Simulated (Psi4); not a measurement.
The Psi4 input:
```
memory 2 GB

molecule mol {
1 1
S     0.105582   -0.001908    0.046136
H    -0.318222    0.997054   -0.765660
H    -0.350826   -0.980451   -0.772822
H    -1.020267    0.013923    0.800299
}

set {
  basis cc-pvtz
  reference rks
  scf_type pk
  puream true
  d_convergence 1e-8
  dft_radial_points 99
  dft_spherical_points 590
}

energy('pbe0')
print_variables()
```

Task: Estimate the nuclear repulsion energy that PBE0/cc-pVTZ (Psi4) returns for this input.

Result: 19.5458 Eh

Task: What total energy does PBE0/cc-pVTZ give?

Result: -399.5459 Eh

Task: Roughly what does it cost on one core?

Result: about 17 core-seconds (a rough figure).
